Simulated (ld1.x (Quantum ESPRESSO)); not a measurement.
**Transferability test, TM potential for Bk (Z = 97)**

ld1.x (Quantum ESPRESSO) 7.5 input, shortened:

```
&input
   title='Bk', zed=97., rel=1, dft='PZ', iswitch=3,
   config='[Rn] 5f8 6d1 7s1.5 7p0'
 /
 &inputp
   pseudotype=2, tm=.true., lloc=0,
   nlcc=.false.
 /
3
7P  2  1   0.00   0.00  3.50  3.50  0.0
6D  3  2   1.00   0.00  3.90  3.90  0.0
7S  1  0   1.50   0.00  2.80  2.80  0.0
 &test
   configts(1)='6d1 7s1.5 7p0'
 /
```

Energies are relative to the spin-unpolarised reference configuration 6d1 7s1.5 7p0; without spin polarisation the order of configurations can differ from experiment. The frozen-core shift is the all-electron ΔE with the core orbitals held at their reference shape minus the fully relaxed ΔE.

```json
{"valence configuration": "6d1 7s1 7p0", "charge": "+1", "ΔE all-electron (eV)": "4.444", "error AE − PS (meV)": "+5.1", "frozen-core shift (meV)": "+7.6"}
{"valence configuration": "6d1 7s0 7p0", "charge": "+2", "ΔE all-electron (eV)": "17.783", "error AE − PS (meV)": "+120", "frozen-core shift (meV)": "+93"}
{"valence configuration": "6d0 7s2 7p1", "charge": "0", "ΔE all-electron (eV)": "-1.686", "error AE − PS (meV)": "+101", "frozen-core shift (meV)": "+36"}
{"valence configuration": "6d1 7s1 7p1", "charge": "0", "ΔE all-electron (eV)": "0.699", "error AE − PS (meV)": "+4.6", "frozen-core shift (meV)": "+1.9"}
{"valence configuration": "6d1 7s0 7p1", "charge": "+1", "ΔE all-electron (eV)": "9.185", "error AE − PS (meV)": "+51", "frozen-core shift (meV)": "+37"}
{"valence configuration": "6d2 7s0 7p0", "charge": "+1", "ΔE all-electron (eV)": "6.828", "error AE − PS (meV)": "+75", "frozen-core shift (meV)": "+15"}
```

Question: What are ΔE and the potential's error for 6d1 7s2 7p0?

Answer: ΔE = -3.056 eV all-electron; the error (AE − PS) is +6.3 meV.

Levels in the configuration 6d1 7s0 7p0:

```tsv
level	all-electron (eV)	pseudo (eV)
6d	-14.837	-14.646
```

Cost: the calculation behind this needed 12 s (wall time) on one thread (processor not recorded).
